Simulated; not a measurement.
**Molecular dynamics of C2H8BNSi**

Input:

```yaml
crystal:
  periodic: [false, false, false]
  atoms:
    - { symbol: C, position_ang: [-1.53913, 1.177006, 0.116154] }
    - { symbol: C, position_ang: [-0.465944, 0.361771, 0.05522] }
    - { symbol: Si, position_ang: [0.756247, 0.332317, 1.473064] }
    - { symbol: B, position_ang: [-0.280022, -0.535383, -1.210393] }
    - { symbol: "N", position_ang: [0.812365, -1.385926, -1.346959] }
    - { symbol: H, position_ang: [-1.748113, 1.844021, 0.967136] }
    - { symbol: H, position_ang: [-2.280722, 1.224933, -0.69488] }
    - { symbol: H, position_ang: [0.852022, -0.997884, 2.03262] }
    - { symbol: H, position_ang: [0.356355, 1.248658, 2.515124] }
    - { symbol: H, position_ang: [2.076912, 0.698173, 1.010769] }
    - { symbol: H, position_ang: [-1.059799, -0.516187, -2.086176] }
    - { symbol: H, position_ang: [1.571122, -1.491362, -0.641764] }
    - { symbol: H, position_ang: [0.969207, -1.994735, -2.175015] }
basis:
  gaussian: { orbitals: STO-3G }
hamiltonian:
  xc: b3lyp
  dispersion: d4
md:
  timestep: 2.0
  n_steps: 120
  ensemble: nvt_nose_hoover
  temperature: 500.0
  initial_velocities: maxwell_boltzmann
  seed: 822654
scf:
  lower_state_search: "off"
```

Command:

```bash
$ dft run input.yaml --threads 1 --pin off --max-ram 2048MiB --backend cpu --events-out ev --progress --plain --runs-dir out
```

It starts from a relaxed structure.

Output, in part (step lines, the closing report, with atoms numbered from 0):

```
md step     0: t =     0.00 fs  T =   500.0 K  F+E_penalty+E_count = -12104.40717408 eV  E_kin = 0.710930 eV  conserved = -12103.69624409 eV  (13 SCF iters)
[... lines left out ...]
Total energy: -12093.97245300 eV, -444.4452900590 hartree
Atom 0 at    -1.674205     1.243539    -0.074003 Å, force    -0.037889    -0.154312    -0.585558 eV/Å
Atom 1 at    -0.468834     0.607809    -0.253736 Å, force     0.200268     0.334419     1.222893 eV/Å
Atom 2 at     0.964835     0.366676     2.050156 Å, force    -0.491710    -0.153888    -0.416460 eV/Å
Atom 3 at    -0.522375    -0.695531    -1.053220 Å, force    -1.058138    -1.344916    -1.812159 eV/Å
Atom 4 at     0.748705     1.062158     0.364732 Å, force     0.642386     0.009081     0.153251 eV/Å
Atom 5 at    -1.830776     2.090588     0.607388 Å, force     0.046667    -0.021379     0.036767 eV/Å
Atom 6 at    -2.527231     0.890937    -0.669864 Å, force    -0.075235     0.220246     0.178813 eV/Å
Atom 7 at     0.449149    -0.985270     2.097440 Å, force     0.009710    -0.040728     0.069830 eV/Å
Atom 8 at     0.088621     1.220916     2.825958 Å, force     0.128256    -0.020625     0.288180 eV/Å
Atom 9 at     2.326121     0.364267     2.554053 Å, force    -0.118080     0.266255    -0.273659 eV/Å
Atom 10 at    -1.511042    -0.763755    -1.782477 Å, force     1.276496    -0.199491     0.866948 eV/Å
Atom 11 at     0.251565    -1.629183    -1.049608 Å, force    -0.522708     1.105004     0.270825 eV/Å
Atom 12 at     2.806490   -38.155404   -39.257717 Å, force    -0.000021     0.000336     0.000328 eV/Å
Dipole moment:    -0.197461     1.564079     1.997378 e Å
```

The steps, from the saved trajectory:

```json
{"time (fs)": "0.0", "T (K)": "500", "potential energy less start (eV)": "0.000", "conserved less start (meV/atom)": "0.00"}
{"time (fs)": "8.0", "T (K)": "207", "potential energy less start (eV)": "0.456", "conserved less start (meV/atom)": "2.93"}
{"time (fs)": "16.0", "T (K)": "299", "potential energy less start (eV)": "0.352", "conserved less start (meV/atom)": "4.79"}
{"time (fs)": "24.0", "T (K)": "212", "potential energy less start (eV)": "0.458", "conserved less start (meV/atom)": "3.12"}
{"time (fs)": "32.0", "T (K)": "304", "potential energy less start (eV)": "0.341", "conserved less start (meV/atom)": "3.56"}
{"time (fs)": "40.0", "T (K)": "153", "potential energy less start (eV)": "0.601", "conserved less start (meV/atom)": "6.34"}
{"time (fs)": "48.0", "T (K)": "311", "potential energy less start (eV)": "0.366", "conserved less start (meV/atom)": "4.49"}
{"time (fs)": "56.0", "T (K)": "251", "potential energy less start (eV)": "0.481", "conserved less start (meV/atom)": "5.71"}
{"time (fs)": "64.0", "T (K)": "270", "potential energy less start (eV)": "0.510", "conserved less start (meV/atom)": "8.37"}
{"time (fs)": "72.0", "T (K)": "272", "potential energy less start (eV)": "0.528", "conserved less start (meV/atom)": "8.44"}
{"time (fs)": "80.0", "T (K)": "327", "potential energy less start (eV)": "0.476", "conserved less start (meV/atom)": "8.58"}
{"time (fs)": "88.0", "T (K)": "307", "potential energy less start (eV)": "0.563", "conserved less start (meV/atom)": "10.94"}
{"time (fs)": "96.0", "T (K)": "303", "potential energy less start (eV)": "0.621", "conserved less start (meV/atom)": "12.57"}
{"time (fs)": "104.0", "T (K)": "392", "potential energy less start (eV)": "0.569", "conserved less start (meV/atom)": "16.23"}
{"time (fs)": "112.0", "T (K)": "367", "potential energy less start (eV)": "0.701", "conserved less start (meV/atom)": "21.32"}
{"time (fs)": "120.0", "T (K)": "454", "potential energy less start (eV)": "0.736", "conserved less start (meV/atom)": "31.32"}
{"time (fs)": "128.0", "T (K)": "646", "potential energy less start (eV)": "1.165", "conserved less start (meV/atom)": "83.40"}
{"time (fs)": "136.0", "T (K)": "1852", "potential energy less start (eV)": "2.275", "conserved less start (meV/atom)": "297.97"}
{"time (fs)": "144.0", "T (K)": "1202", "potential energy less start (eV)": "1.280", "conserved less start (meV/atom)": "148.11"}
{"time (fs)": "152.0", "T (K)": "516", "potential energy less start (eV)": "7.253", "conserved less start (meV/atom)": "533.35"}
{"time (fs)": "160.0", "T (K)": "2601", "potential energy less start (eV)": "4.389", "conserved less start (meV/atom)": "542.79"}
{"time (fs)": "168.0", "T (K)": "538403", "potential energy less start (eV)": "16.017", "conserved less start (meV/atom)": "225068.29"}
{"time (fs)": "176.0", "T (K)": "44147", "potential energy less start (eV)": "16.978", "conserved less start (meV/atom)": "225071.47"}
{"time (fs)": "184.0", "T (K)": "10666", "potential energy less start (eV)": "12.888", "conserved less start (meV/atom)": "225067.76"}
{"time (fs)": "192.0", "T (K)": "3643", "potential energy less start (eV)": "12.173", "conserved less start (meV/atom)": "225078.69"}
{"time (fs)": "200.0", "T (K)": "1759", "potential energy less start (eV)": "11.348", "conserved less start (meV/atom)": "225061.59"}
{"time (fs)": "208.0", "T (K)": "1068", "potential energy less start (eV)": "10.873", "conserved less start (meV/atom)": "225064.31"}
{"time (fs)": "216.0", "T (K)": "587", "potential energy less start (eV)": "10.652", "conserved less start (meV/atom)": "225059.23"}
{"time (fs)": "224.0", "T (K)": "347", "potential energy less start (eV)": "10.644", "conserved less start (meV/atom)": "225059.71"}
{"time (fs)": "232.0", "T (K)": "300", "potential energy less start (eV)": "10.417", "conserved less start (meV/atom)": "225057.75"}
{"time (fs)": "240.0", "T (K)": "184", "potential energy less start (eV)": "10.435", "conserved less start (meV/atom)": "225058.61"}
```

All steps were run. The conserved energy changed by up to 230000 meV per atom, so the integration failed: the time step of 2 fs is too long for the fastest motions that this run met, and the later frames carry no physical meaning.

Parted: C2–Si3 1.87 → 2.72 Å, B4–N5 1.39 → 2.59 Å, N5–H12 1.04 → 3.08 Å, N5–H13 1.04 → 55.79 Å. Joined: C2–N5 2.58 → 1.44 Å, Si3–N5 3.30 → 1.84 Å, B4–H12 2.16 → 1.21 Å. It ends as C2H7BNSi + H. Pairs count as bonded within 1.25 times the sum of covalent radii (0.12 Å more for H–H).

Last frame:

```xyz
13
Properties=species:S:1:pos:R:3
C -1.674 1.244 -0.074
C -0.469 0.608 -0.254
Si 0.965 0.367 2.050
B -0.522 -0.696 -1.053
N 0.749 1.062 0.365
H -1.831 2.091 0.607
H -2.527 0.891 -0.670
H 0.449 -0.985 2.097
H 0.089 1.221 2.826
H 2.326 0.364 2.554
H -1.511 -0.764 -1.782
H 0.252 -1.629 -1.050
H 2.807 -38.155 -39.258
```

The run took 2.9 min on 1 thread of Intel(R) Xeon(R) 6975P-C (Granite Rapids), on a shared host, peak memory 0.2 GiB.
